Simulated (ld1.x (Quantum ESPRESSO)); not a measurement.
Building the PAW potential for Be (Z = 4) (PBEsol, scalar-relativistic).

```
Element                 : Be
Generator               : ld1.x (Quantum ESPRESSO) 7.5
Type                    : PAW
Functional              : PBEsol
Relativity              : scalar-relativistic
Frozen core             : none
Valence charge          : 4
Reference configuration : 1s2 2s1.75 2p0.25
Partial waves           : 1s (bound): rcut 0.80, rcutus 1.00 bohr; 2s (bound): rcut 0.80, rcutus 1.00 bohr; 2p (bound): rcut 3.25, rcutus 3.60 bohr; 2p channel at 4.55 Ry: rcut 3.25, rcutus 3.60 bohr; 3d channel at 0.2 Ry: rcut 2.50, rcutus 3.05 bohr; 3d channel at 2.8 Ry: rcut 2.50, rcutus 3.05 bohr
Local potential         : all-electron potential smoothed inside 3.30 bohr (lloc = -2)
Core correction         : none
Augmentation charge     : PSQ, inside the norm-conserving radii
```

All-electron outer shells of the reference configuration (PBEsol, scalar-relativistic, ld1.x):

```tsv
shell	level (eV)	outermost node (bohr)	outermost maximum (bohr)
1s	-105.84	–	0.27
2s	-5.70	0.60	2.04
2p	-2.11	–	2.31
```

Q: Is a potential produced?

A: No. ld1.x (Quantum ESPRESSO) 7.5 stopped with "run_pseudo: Errors in PS-KS equation": the pseudo-atom solver did not find the valence states with the expected number of nodes, which is the usual sign of a ghost state. Before that it printed "Warning: n=1, l=0 expected 0 nodes, found 1".

Cost: the calculation behind this lasted 0.77 s of wall time on one thread (processor not recorded).
